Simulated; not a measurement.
Li+, 2 electrons, occupied as [He]. All-electron calculation, Dirac Kohn-Sham, LDA (Slater exchange, Perdew-Wang correlation), spin-unpolarised, spherical densities, point nucleus; speed of light set to 171.295 atomic units (1.25 times the physical value, a model run). Program: a radial shooting solver on a logarithmic mesh with Libxc functionals.

Normalised radial functions P(r) = r R(r) (large component), r in bohr:

r,2p1/2
0.04349,0.0016
0.04826,0.0019
0.05355,0.0024
0.05942,0.0029
0.06646,0.0036
0.07375,0.0043
0.08183,0.0053
0.0908,0.0064
0.1016,0.0079
0.1127,0.0096
0.125,0.0116
0.1387,0.0140
0.154,0.0169
0.1722,0.0206
0.1911,0.0248
0.212,0.0297
0.2352,0.0355
0.261,0.0423
0.292,0.0509
0.324,0.0602
0.3595,0.0710
0.3989,0.0835
0.4426,0.0978
0.495,0.1154
0.5493,0.1339
0.6095,0.1547
0.6763,0.1777
0.7504,0.2031
0.8394,0.2328
0.9314,0.2625
1.033,0.2938
1.147,0.3261
1.272,0.3588
1.423,0.3934
1.579,0.4238
1.752,0.4513
1.944,0.4747
2.157,0.4926
2.413,0.5043
2.677,0.5071
2.971,0.5013
3.297,0.4865
3.687,0.4606
4.091,0.4278
4.54,0.3878
5.037,0.3421
5.589,0.2928
6.252,0.2385
6.937,0.1896
7.697,0.1444
8.541,0.1050
9.477,0.0724
10.6,0.0454
11.76,0.0275
13.05,0.0155

2p1/2 (empty): eigenvalue -4.571 eV, 0 radial nodes, <r> = 3.56 bohr, 90 % of the charge inside 5.92 bohr.

Timing: the calculation behind this took 0.03 s of wall time on one thread (processor not recorded).
